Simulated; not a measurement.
Species: Pa57+. Configuration: [Ar] 3d10 4s2 4p4. Calculated with a radial shooting solver on a logarithmic mesh with Libxc functionals: Dirac Kohn-Sham, BLYP, spin-unpolarised, spherical densities, finite nucleus; open shells fill j = l - 1/2 first; Fermi nuclear charge, rms radius 5.6995 fm.

Spin-orbit splittings of the eigenvalues, e(l+1/2) - e(l-1/2), with zeta = 2 splitting/(2l+1) and mean radii in bohr:

| shell | occ. | splitting (eV) | zeta (eV) | <r> j=l-1/2 | <r> j=l+1/2 |
|---|---|---|---|---|---|
| 2p | 6 | 3636 | 2424 | 0.04653 | 0.05658 |
| 3p | 6 | 867.0 | 578.0 | 0.1383 | 0.1553 |
| 3d | 10 | 179.6 | 71.86 | 0.1336 | 0.1386 |
| 4p | 4 | 295.8 | 197.2 | 0.2883 | 0.3126 |

Timing: the run behind this took 0.09 s of wall time on one thread (processor not recorded).
